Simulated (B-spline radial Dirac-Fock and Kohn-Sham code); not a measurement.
## Auger decay of the N2 hole in Es

System: neutral einsteinium, [Rn] 5f11 7s1 7p1 (not the ground configuration).

These are calculated numbers from a radial B-spline solver; the model is one-electron (LDA, Dirac) transition rates at Dirac-Fock energies. Kinetic energies are configuration averages from the vacuum level; the two-hole energies are estimated from single-hole states.

| transition | kinetic energy (eV) | width (meV) | share (%) |
| --- | --- | --- | --- |
| N2-N4N6 | – | 609 | 4.9 |
| N2-N3O3 | 59.74 | 349 | 2.8 |
| N2-N4N7 | – | 2000 | 16.1 |
| N2-N5N6 | – | 970 | 7.8 |
| N2-N5N7 | – | 271 | 2.2 |
| N2-N3O4 | 181.4 | 232 | 1.9 |
| N2-N4O1 | 192.9 | 734 | 5.9 |
| N2-N3O5 | 195.5 | 326 | 2.6 |
| N2-N5O1 | 256.2 | 114 | 0.9 |
| N2-N4O2 | 275.3 | 611 | 4.9 |
| N2-N5O2 | 338.0 | 500 | 4.0 |
| N2-N4O3 | 365.9 | 653 | 5.3 |
| N2-N4O4 | 488.9 | 342 | 2.8 |
| N2-N4O5 | 502.1 | 467 | 3.8 |
| N2-N6N7 | – | 205 | 1.7 |
| N2-N4P1 | – | 139 | 1.1 |
| N2-N4O7 | 637.7 | 176 | 1.4 |
| N2-N6O1 | – | 117 | 0.9 |
| N2-N6O2 | – | 425 | 3.4 |
| N2-N7O2 | – | 643 | 5.2 |
| N2-N6O4 | – | 135 | 1.1 |
| N2-N6O5 | – | 136 | 1.1 |
| N2-N7O4 | – | 301 | 2.4 |
| N2-O2O5 | 1179.0 | 112 | 0.9 |

A dash stands for an energy that rests on an unreliable hole state.

Coster-Kronig rates are the weakest part of this model and often come out 1.5 to 2.5 times too large. Super-Coster-Kronig decay this fast strains the one-particle picture, and such widths tend to come out too large. The listed channels hold 85 % of the non-radiative rate. Summed by principal shells, of 12.4 eV in all: NNO 56.2 %, NNN 33.1 %, NNP 5.5 %, NOO 4.3 %, NOP 0.7 %.
